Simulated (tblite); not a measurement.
A geometry optimisation, step by step.

Compound: C6H10O3.
Numbering: `[CH3:1][O:2][C@@H:3]([CH3:4])[CH2:5][C:6](=[O:7])[CH:8]=[O:9]` (hydrogens: H10, H11, H12 on C1; H13 on C3; H14, H15, H16 on C4; H17, H18 on C5; H19 on C8)

Computed with GFN2-xTB (tblite), gas phase: L-BFGS steps from a force-field or distance-geometry start until the largest atomic force falls under 0.01 eV/Å. 8 of its 123 geometries are shown.

Step 0: E = -817.9157 eV, largest atomic force 5.000 eV/Å
```
atom  x, y, z in Å  |  force x, y, z in eV/Å
C1     -2.512    0.741   -0.889   -1.202  -0.293   0.213
O2     -1.492   -0.178   -0.953    0.458  -0.320  -0.804
C3     -0.563   -0.068    0.108   -1.631   0.333   0.982
C4     -0.723   -1.330    0.898   -0.942  -1.883   1.116
C5      0.774    0.103   -0.501    1.478   1.071  -1.430
C6      1.873    0.246    0.469   -1.801  -0.275   4.656
O7      1.563    0.213    1.705    1.545   0.282  -3.053
C8      3.283    0.429    0.090    1.525   0.106  -3.706
O9      3.675    0.469   -1.100   -1.074  -0.091   3.323
H10    -2.086    1.745   -0.928   -0.470   0.283  -0.100
H11    -3.199    0.503   -1.729    0.445   0.463   0.382
H12    -3.069    0.562    0.062    0.022   0.527  -0.423
H13    -0.882    0.778    0.792    0.724  -0.391  -0.774
H14    -1.223   -2.099    0.260    0.440   0.549   0.322
H15     0.215   -1.772    1.238   -0.192   0.252   0.128
H16    -1.416   -1.186    1.774    0.869  -0.129  -0.738
H17     0.771    1.081   -1.068    0.078  -1.017  -0.045
H18     1.015   -0.747   -1.166   -0.222   0.521  -0.051
H19     3.986    0.519    0.928   -0.050   0.013   0.005
```

Step 17: E = -818.6240 eV, largest atomic force 0.145 eV/Å
```
atom  x, y, z in Å  |  force x, y, z in eV/Å
C1     -2.590    0.777   -0.900   -0.001   0.017  -0.004
O2     -1.511   -0.118   -1.001   -0.022   0.041   0.017
C3     -0.598   -0.109    0.090   -0.044  -0.026   0.055
C4     -0.736   -1.404    0.908    0.012  -0.007  -0.016
C5      0.819    0.085   -0.473   -0.044  -0.025   0.000
C6      1.864    0.246    0.583    0.015   0.029   0.008
O7      1.664    0.272    1.772    0.044   0.029   0.043
C8      3.292    0.420    0.063    0.062   0.034  -0.108
O9      3.610    0.462   -1.092   -0.118  -0.031   0.079
H10    -2.256    1.822   -0.948    0.014  -0.030   0.033
H11    -3.236    0.576   -1.754    0.031  -0.016   0.002
H12    -3.165    0.632    0.022    0.050  -0.032  -0.018
H13    -0.808    0.748    0.740   -0.015   0.064   0.042
H14    -1.159   -2.187    0.281    0.050   0.053  -0.022
H15     0.231   -1.735    1.277   -0.044   0.014   0.020
H16    -1.390   -1.250    1.764    0.007  -0.035  -0.093
H17     0.839    0.987   -1.090    0.011   0.008  -0.075
H18     1.097   -0.740   -1.131   -0.025  -0.076  -0.013
H19     4.024    0.524    0.883    0.019  -0.011   0.048
```

Step 35: E = -818.6807 eV, largest atomic force 0.241 eV/Å
```
atom  x, y, z in Å  |  force x, y, z in eV/Å
C1     -2.597    0.806   -0.859    0.019   0.011   0.046
O2     -1.471   -0.021   -1.003    0.022   0.078   0.119
C3     -0.598   -0.082    0.121    0.037  -0.078   0.054
C4     -0.773   -1.413    0.863   -0.063  -0.013   0.020
C5      0.831    0.024   -0.424    0.058  -0.007  -0.045
C6      1.885    0.322    0.588    0.031   0.015   0.131
O7      1.721    0.476    1.771   -0.105   0.025   0.162
C8      3.296    0.430    0.015    0.125   0.014  -0.200
O9      3.552    0.435   -1.156   -0.012  -0.004   0.013
H10    -2.322    1.868   -0.787    0.046  -0.065  -0.009
H11    -3.192    0.653   -1.760   -0.020   0.013   0.102
H12    -3.182    0.543    0.031   -0.041  -0.038  -0.085
H13    -0.777    0.768    0.794   -0.035  -0.048  -0.014
H14    -0.882   -2.192    0.106    0.091   0.008   0.223
H15     0.092   -1.608    1.497   -0.095  -0.002  -0.141
H16    -1.655   -1.421    1.505    0.018   0.089  -0.179
H17     0.866    0.809   -1.181    0.046   0.010  -0.119
H18     1.115   -0.907   -0.920   -0.057  -0.006  -0.124
H19     4.080    0.520    0.790   -0.065  -0.003   0.047
```

Step 52: E = -818.7240 eV, largest atomic force 0.083 eV/Å
```
atom  x, y, z in Å  |  force x, y, z in eV/Å
C1     -2.587    0.807   -0.783   -0.024  -0.002   0.001
O2     -1.441    0.031   -1.016    0.012   0.065   0.050
C3     -0.566   -0.098    0.097   -0.001  -0.009   0.010
C4     -0.823   -1.408    0.841   -0.004  -0.005  -0.043
C5      0.864   -0.028   -0.453   -0.014  -0.010  -0.015
C6      1.897    0.357    0.556   -0.021  -0.014  -0.012
O7      1.697    0.619    1.716    0.003  -0.023   0.008
C8      3.315    0.442   -0.012   -0.010  -0.002   0.008
O9      3.574    0.432   -1.182    0.020  -0.001   0.034
H10    -2.331    1.856   -0.581    0.023  -0.039   0.016
H11    -3.175    0.754   -1.696   -0.031   0.003  -0.007
H12    -3.183    0.425    0.054    0.009  -0.020  -0.016
H13    -0.713    0.742    0.792   -0.007   0.031  -0.045
H14    -0.647   -2.248    0.175    0.002  -0.034  -0.027
H15    -0.170   -1.491    1.704    0.038   0.045   0.023
H16    -1.855   -1.450    1.176   -0.012   0.014   0.026
H17     0.901    0.715   -1.256    0.009  -0.015  -0.008
H18     1.146   -0.979   -0.912    0.005   0.016   0.013
H19     4.087    0.533    0.774    0.002   0.002  -0.018
```

Step 70: E = -818.7349 eV, largest atomic force 0.064 eV/Å
```
atom  x, y, z in Å  |  force x, y, z in eV/Å
C1     -2.620    0.778   -0.766    0.042  -0.024  -0.010
O2     -1.448    0.058   -1.050    0.045   0.006   0.039
C3     -0.560   -0.067    0.052    0.012   0.025   0.003
C4     -0.806   -1.353    0.841   -0.036   0.038  -0.036
C5      0.873   -0.034   -0.496   -0.017   0.005  -0.026
C6      1.891    0.305    0.546   -0.034  -0.015  -0.017
O7      1.666    0.492    1.716    0.040   0.005   0.004
C8      3.321    0.432    0.018   -0.029  -0.005   0.049
O9      3.621    0.421   -1.140    0.010  -0.004  -0.031
H10    -2.384    1.814   -0.488   -0.039  -0.011   0.012
H11    -3.208    0.777   -1.683   -0.008  -0.014   0.031
H12    -3.199    0.317    0.043   -0.006   0.011  -0.053
H13    -0.695    0.796    0.723    0.039  -0.005  -0.014
H14    -0.664   -2.214    0.194   -0.001  -0.024   0.007
H15    -0.118   -1.404    1.679    0.015  -0.012   0.005
H16    -1.822   -1.371    1.224   -0.036  -0.009   0.013
H17     0.951    0.703   -1.300   -0.022   0.030   0.000
H18     1.134   -0.994   -0.950   -0.005   0.000   0.024
H19     4.060    0.552    0.831    0.029   0.002  -0.003
```

Step 87: E = -818.7442 eV, largest atomic force 0.193 eV/Å
```
atom  x, y, z in Å  |  force x, y, z in eV/Å
C1     -2.657    0.707   -0.766    0.006  -0.023   0.078
O2     -1.379    0.201   -1.068   -0.144   0.010   0.084
C3     -0.533    0.015    0.055    0.006   0.004  -0.022
C4     -0.844   -1.262    0.838   -0.009   0.025  -0.018
C5      0.897   -0.016   -0.497   -0.008   0.003   0.018
C6      1.935    0.259    0.543   -0.015   0.018   0.028
O7      1.729    0.380    1.726    0.025   0.011  -0.031
C8      3.362    0.400    0.013   -0.003   0.007   0.014
O9      3.668    0.360   -1.144   -0.012  -0.011  -0.021
H10    -2.601    1.714   -0.321    0.037  -0.164  -0.094
H11    -3.190    0.751   -1.715    0.003   0.049   0.041
H12    -3.208    0.053   -0.076    0.052   0.053  -0.089
H13    -0.637    0.878    0.735    0.045   0.000  -0.041
H14    -0.753   -2.130    0.190   -0.031   0.011   0.005
H15    -0.148   -1.352    1.666    0.034  -0.005   0.000
H16    -1.850   -1.229    1.248   -0.012  -0.016  -0.033
H17     0.990    0.712   -1.308    0.034   0.020   0.059
H18     1.115   -0.989   -0.950   -0.029   0.014   0.024
H19     4.096    0.557    0.824    0.021  -0.006  -0.004
```

Step 105: E = -818.7520 eV, largest atomic force 0.061 eV/Å
```
atom  x, y, z in Å  |  force x, y, z in eV/Å
C1     -2.669    0.663   -0.774    0.013   0.003  -0.019
O2     -1.375    0.202   -1.068    0.019   0.005  -0.002
C3     -0.531    0.041    0.060    0.000  -0.008   0.008
C4     -0.854   -1.231    0.846    0.002  -0.011   0.008
C5      0.903    0.012   -0.479   -0.006  -0.013   0.009
C6      1.951    0.260    0.561   -0.013   0.057  -0.019
O7      1.760    0.385    1.745    0.005  -0.005  -0.003
C8      3.373    0.373    0.005   -0.008  -0.008  -0.011
O9      3.648    0.316   -1.159    0.005  -0.006  -0.014
H10    -2.635    1.628   -0.254   -0.008  -0.014   0.018
H11    -3.166    0.787   -1.734   -0.023   0.001   0.000
H12    -3.235   -0.051   -0.165    0.009   0.021  -0.025
H13    -0.640    0.915    0.723    0.007  -0.015   0.008
H14    -0.803   -2.094    0.186    0.005   0.006   0.008
H15    -0.142   -1.351    1.657    0.013   0.011   0.000
H16    -1.853   -1.178    1.273    0.020   0.002  -0.003
H17     1.008    0.759   -1.272    0.017  -0.008   0.037
H18     1.115   -0.953   -0.948   -0.023  -0.008  -0.017
H19     4.135    0.527    0.791   -0.033  -0.010   0.017
```

Step 122: E = -818.7554 eV, largest atomic force 0.009 eV/Å
```
atom  x, y, z in Å  |  force x, y, z in eV/Å
C1     -2.681    0.630   -0.786    0.000   0.000   0.006
O2     -1.364    0.231   -1.069   -0.003   0.003   0.004
C3     -0.530    0.065    0.065    0.000   0.001  -0.001
C4     -0.848   -1.200    0.862   -0.002   0.002  -0.004
C5      0.902    0.030   -0.478   -0.001   0.003  -0.002
C6      1.955    0.266    0.556   -0.004   0.008  -0.001
O7      1.772    0.410    1.739    0.002   0.002  -0.002
C8      3.378    0.337   -0.003   -0.001  -0.003   0.003
O9      3.653    0.262   -1.166    0.003  -0.005  -0.002
H10    -2.696    1.522   -0.147   -0.001  -0.005  -0.003
H11    -3.138    0.866   -1.746   -0.004  -0.005   0.006
H12    -3.258   -0.164   -0.300    0.002   0.002  -0.001
H13    -0.637    0.941    0.727   -0.001  -0.003  -0.003
H14    -0.799   -2.071    0.212    0.004   0.000  -0.004
H15    -0.127   -1.308    1.668   -0.003  -0.002  -0.002
H16    -1.842   -1.145    1.297    0.003   0.005   0.000
H17     1.012    0.790   -1.257   -0.001   0.000  -0.002
H18     1.098   -0.928   -0.966    0.006   0.002   0.005
H19     4.139    0.477    0.786    0.001  -0.005   0.005
```

Question: Summarise the path.

Answer: The energy falls by 0.8398 eV from step 0 to step 122; nine tenths of that is first reached at step 34. It rises by more than 0.2 meV at step 87. The largest force goes from 5.000 to 0.009 eV/Å. Among the bonds C6=O7 changes most, from 1.275 to 1.206 Å; the atoms move by 0.451 Å rms after alignment.

Question: Follow the three bonds and two angles with the largest change from start to end.

Answer: 
```json
{"step": "0", "E above end (eV)": "0.8398", "largest force (eV/Å)": "5.000", "C6=O7 (Å)": "1.275", "C6–C8 (Å)": "1.472", "C8=O9 (Å)": "1.254", "C5–C6–C8 (°)": "123.9", "C5–C6–O7 (°)": "117.1"}
{"step": "5", "E above end (eV)": "0.2093", "largest force (eV/Å)": "1.056", "C6=O7 (Å)": "1.207", "C6–C8 (Å)": "1.535", "C8=O9 (Å)": "1.185", "C5–C6–C8 (°)": "117.1", "C5–C6–O7 (°)": "124.0"}
{"step": "11", "E above end (eV)": "0.1475", "largest force (eV/Å)": "0.163", "C6=O7 (Å)": "1.206", "C6–C8 (Å)": "1.524", "C8=O9 (Å)": "1.195", "C5–C6–C8 (°)": "115.9", "C5–C6–O7 (°)": "125.8"}
{"step": "16", "E above end (eV)": "0.1332", "largest force (eV/Å)": "0.138", "C6=O7 (Å)": "1.206", "C6–C8 (Å)": "1.531", "C8=O9 (Å)": "1.198", "C5–C6–C8 (°)": "115.4", "C5–C6–O7 (°)": "125.7"}
{"step": "21", "E above end (eV)": "0.1199", "largest force (eV/Å)": "0.153", "C6=O7 (Å)": "1.206", "C6–C8 (Å)": "1.531", "C8=O9 (Å)": "1.196", "C5–C6–C8 (°)": "114.1", "C5–C6–O7 (°)": "126.1"}
{"step": "27", "E above end (eV)": "0.1038", "largest force (eV/Å)": "0.146", "C6=O7 (Å)": "1.206", "C6–C8 (Å)": "1.525", "C8=O9 (Å)": "1.198", "C5–C6–C8 (°)": "113.4", "C5–C6–O7 (°)": "126.5"}
{"step": "32", "E above end (eV)": "0.0900", "largest force (eV/Å)": "0.209", "C6=O7 (Å)": "1.206", "C6–C8 (Å)": "1.538", "C8=O9 (Å)": "1.198", "C5–C6–C8 (°)": "113.2", "C5–C6–O7 (°)": "126.4"}
{"step": "37", "E above end (eV)": "0.0633", "largest force (eV/Å)": "0.228", "C6=O7 (Å)": "1.205", "C6–C8 (Å)": "1.522", "C8=O9 (Å)": "1.196", "C5–C6–C8 (°)": "114.8", "C5–C6–O7 (°)": "126.6"}
{"step": "42", "E above end (eV)": "0.0439", "largest force (eV/Å)": "0.209", "C6=O7 (Å)": "1.206", "C6–C8 (Å)": "1.537", "C8=O9 (Å)": "1.198", "C5–C6–C8 (°)": "114.6", "C5–C6–O7 (°)": "126.2"}
{"step": "48", "E above end (eV)": "0.0338", "largest force (eV/Å)": "0.069", "C6=O7 (Å)": "1.206", "C6–C8 (Å)": "1.531", "C8=O9 (Å)": "1.197", "C5–C6–C8 (°)": "113.9", "C5–C6–O7 (°)": "126.3"}
{"step": "53", "E above end (eV)": "0.0306", "largest force (eV/Å)": "0.089", "C6=O7 (Å)": "1.206", "C6–C8 (Å)": "1.529", "C8=O9 (Å)": "1.197", "C5–C6–C8 (°)": "113.7", "C5–C6–O7 (°)": "126.3"}
{"step": "58", "E above end (eV)": "0.0277", "largest force (eV/Å)": "0.085", "C6=O7 (Å)": "1.206", "C6–C8 (Å)": "1.530", "C8=O9 (Å)": "1.198", "C5–C6–C8 (°)": "113.8", "C5–C6–O7 (°)": "126.3"}
{"step": "64", "E above end (eV)": "0.0239", "largest force (eV/Å)": "0.046", "C6=O7 (Å)": "1.206", "C6–C8 (Å)": "1.528", "C8=O9 (Å)": "1.197", "C5–C6–C8 (°)": "113.8", "C5–C6–O7 (°)": "126.2"}
{"step": "69", "E above end (eV)": "0.0213", "largest force (eV/Å)": "0.067", "C6=O7 (Å)": "1.206", "C6–C8 (Å)": "1.530", "C8=O9 (Å)": "1.197", "C5–C6–C8 (°)": "114.4", "C5–C6–O7 (°)": "125.7"}
{"step": "74", "E above end (eV)": "0.0186", "largest force (eV/Å)": "0.051", "C6=O7 (Å)": "1.206", "C6–C8 (Å)": "1.528", "C8=O9 (Å)": "1.197", "C5–C6–C8 (°)": "115.0", "C5–C6–O7 (°)": "125.9"}
{"step": "80", "E above end (eV)": "0.0157", "largest force (eV/Å)": "0.076", "C6=O7 (Å)": "1.207", "C6–C8 (Å)": "1.529", "C8=O9 (Å)": "1.196", "C5–C6–C8 (°)": "115.4", "C5–C6–O7 (°)": "125.3"}
{"step": "85", "E above end (eV)": "0.0112", "largest force (eV/Å)": "0.090", "C6=O7 (Å)": "1.207", "C6–C8 (Å)": "1.530", "C8=O9 (Å)": "1.198", "C5–C6–C8 (°)": "115.1", "C5–C6–O7 (°)": "125.7"}
{"step": "90", "E above end (eV)": "0.0073", "largest force (eV/Å)": "0.073", "C6=O7 (Å)": "1.206", "C6–C8 (Å)": "1.528", "C8=O9 (Å)": "1.197", "C5–C6–C8 (°)": "114.9", "C5–C6–O7 (°)": "125.7"}
{"step": "95", "E above end (eV)": "0.0053", "largest force (eV/Å)": "0.029", "C6=O7 (Å)": "1.206", "C6–C8 (Å)": "1.530", "C8=O9 (Å)": "1.197", "C5–C6–C8 (°)": "114.3", "C5–C6–O7 (°)": "126.2"}
{"step": "101", "E above end (eV)": "0.0045", "largest force (eV/Å)": "0.035", "C6=O7 (Å)": "1.206", "C6–C8 (Å)": "1.531", "C8=O9 (Å)": "1.197", "C5–C6–C8 (°)": "114.3", "C5–C6–O7 (°)": "126.0"}
{"step": "106", "E above end (eV)": "0.0030", "largest force (eV/Å)": "0.043", "C6=O7 (Å)": "1.206", "C6–C8 (Å)": "1.531", "C8=O9 (Å)": "1.197", "C5–C6–C8 (°)": "114.1", "C5–C6–O7 (°)": "126.2"}
{"step": "111", "E above end (eV)": "0.0012", "largest force (eV/Å)": "0.033", "C6=O7 (Å)": "1.206", "C6–C8 (Å)": "1.530", "C8=O9 (Å)": "1.197", "C5–C6–C8 (°)": "114.2", "C5–C6–O7 (°)": "126.3"}
{"step": "117", "E above end (eV)": "0.0002", "largest force (eV/Å)": "0.031", "C6=O7 (Å)": "1.206", "C6–C8 (Å)": "1.530", "C8=O9 (Å)": "1.197", "C5–C6–C8 (°)": "114.2", "C5–C6–O7 (°)": "126.3"}
{"step": "122", "E above end (eV)": "0.0000", "largest force (eV/Å)": "0.009", "C6=O7 (Å)": "1.206", "C6–C8 (Å)": "1.530", "C8=O9 (Å)": "1.197", "C5–C6–C8 (°)": "114.2", "C5–C6–O7 (°)": "126.2"}
```

What follows is the cost of the whole relaxation. On Arm Neoverse V2, one thread, no GPU, shared host, this took 0.67 s.
